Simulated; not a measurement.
Results of a calculation; reference values are marked as such.
Problem. Level of theory: Dirac Kohn-Sham, PBE, spin-unpolarised, spherical densities, finite nucleus; open shells fill j = l - 1/2 first; Fermi nuclear charge, rms radius of each element as measured or else 0.836 A^(1/3) + 0.57 fm (a radial shooting solver on a logarithmic mesh with Libxc functionals). Each species is in its NIST ground configuration. Rank Kr3+, Xe3+, Ne3+, Ar3+, Rn3+ by radius at which the density is 0.001 e/bohr^3 (bohr), largest first.

Solution. Rn3+ 3.73, Xe3+ 3.63, Kr3+ 3.26, Ar3+ 2.98, Ne3+ 2.18.

Time and hardware: 10 timed runs behind this needed 0.03 to 0.15 s of wall time each (median 0.08 s), on one thread (processor not recorded).
